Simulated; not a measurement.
Someone proposes this structure and relaxes it. WH3F3, start shape: octahedral, trans F/F, F/H, H/H.

```xyz
7

W      0.0393     0.0000     0.0000
H      0.0393     0.0000     2.0409
H      0.0393     0.0000    -2.0409
H      2.0802     0.0000     0.0000
F      0.0393     2.3158     0.0000
F     -2.2766     0.0000     0.0000
F      0.0393    -2.3158     0.0000
```
Charge 0, spin multiplicity 1.

Where does a relaxation with PBE/def2-TZVP with def2 ECPs, restricted take it?

After 10 energy evaluations the energy has fallen by 199.2 kcal/mol and the intended bonds are there, in a shape that is six-coordinate with largest angles of 180° and 176°, trans F/F, F/H. The end point (C2v): first-order saddle, 68i cm⁻¹. The lowest imaginary mode moves mainly H2, H3, H4. The symmetry of the start probably held the run here.
Followed downhill from there, the structure relaxes by a further 0.30 kcal/mol and now the bonds are those of the previous point, in a shape that is six-coordinate with largest angles of 165° and 163°, trans F/F, F/H (now against before: sorted bond angles differing by up to 24°). The end point (Cs): minimum.

Final distances W1–H2 1.679 Å, W1–H3 1.707 Å, W1–H4 1.736 Å, W1–F5 1.837 Å, W1–F6 1.930 Å, W1–F7 1.837 Å; angles at W1 51, 64, 84, 84, 91, 91, 91, 91, 98, 98, 101, 114, 145, 163, 165°.

Spin–orbit coupling is left out, which matters for heavy atoms. Bonds are judged by distance (1.2 times the sum of covalent radii, 1.32 for bridging hydrogen, 1.5 where pieces are held stiffly; atoms across a flat four-ring of two O, N, S or halogen bridges, and doubly bridged s-block atoms, are not joined).
